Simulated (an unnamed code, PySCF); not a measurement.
Lewis adduct: BFH2 (SMILES BF) (first 4 atoms) with H2O (SMILES O); geometry from B3LYP-D3(BJ)/def2-TZVP, rigid monomers moved along the line of their centres of mass till B1···O5 is 2.46 Å.
(charge 0, multiplicity 1):
```xyz
7

B     -0.321     0.543     1.322
F     -0.586    -0.692     0.776
H      0.714     1.048     0.981
H     -1.281     1.233     1.531
O      0.295     0.180     3.678
H      1.040    -0.438     3.652
H     -0.453    -0.298     4.064
```

Counterpoise-corrected where a basis set is named; no monomer relaxation.

Correlated levels freeze the cores. CBS(a, b) extrapolates the correlation energy as X⁻³ and adds the Hartree–Fock energy of set b.

Codes used: unnamed code; PySCF for the dispersion terms.

The comparison value is -36.1 kJ/mol (CCSD(T)/CBS(aug-cc-pVDZ, aug-cc-pVTZ)). It is a level with limits of its own, not the exact answer.

Problem. Order these levels by how close they come to the comparison value for the interaction energy, closest first: wB97M-V/def2-TZVPPD, B3LYP/def2-TZVPPD, r2SCAN-D4/def2-TZVPPD, PBE/def2-TZVPPD. Give each level's value less the comparison value.

Solution. PBE/def2-TZVPPD (-1.1 kJ/mol), wB97M-V/def2-TZVPPD (-2.2 kJ/mol), B3LYP/def2-TZVPPD (3.7 kJ/mol), r2SCAN-D4/def2-TZVPPD (-5.7 kJ/mol)
